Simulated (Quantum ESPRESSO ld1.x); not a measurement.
Values are calculated unless marked as measured or tabulated.
P12+, configuration [He] 2s1.

Code: ld1.x of Quantum ESPRESSO 7.5. Model: non-relativistic Kohn-Sham, LDA (Slater exchange, Perdew-Wang correlation), spin-polarised, spherical densities, point nucleus; open shells are filled with parallel spins first.

Energy parts (hartree):
part                     energy
total                 -237.0327
kinetic                236.8328
electron-nucleus      -489.5568
Hartree                 25.0053
exchange-correlation    -9.3140

Orbitals (lengths in bohr, moments of r in powers of bohr; <r^-3> diverges for s and p1/2; r(90%) holds 90 % of the orbital's charge):
orbital  occ.  eigenvalue (hartree)     <r>  r(90%)  <r^-3>    <r^2>
1s up       1              -96.8079  0.1033   0.184       -  0.01430
1s down     1              -96.6639  0.1032   0.184       -  0.01428
2s up       1              -21.5937  0.4367   0.666       -   0.2226
2s down     0              -20.9502  0.4392   0.672       -   0.2256

The highest occupied level is 2s up at -587.59 eV. The density falls to 0.001 e/bohr^3 at r = 1.12 bohr. Spin moment in Bohr magnetons: 1.

Timing: the calculation behind this took 1.1 s (wall time) on one thread (processor not recorded).
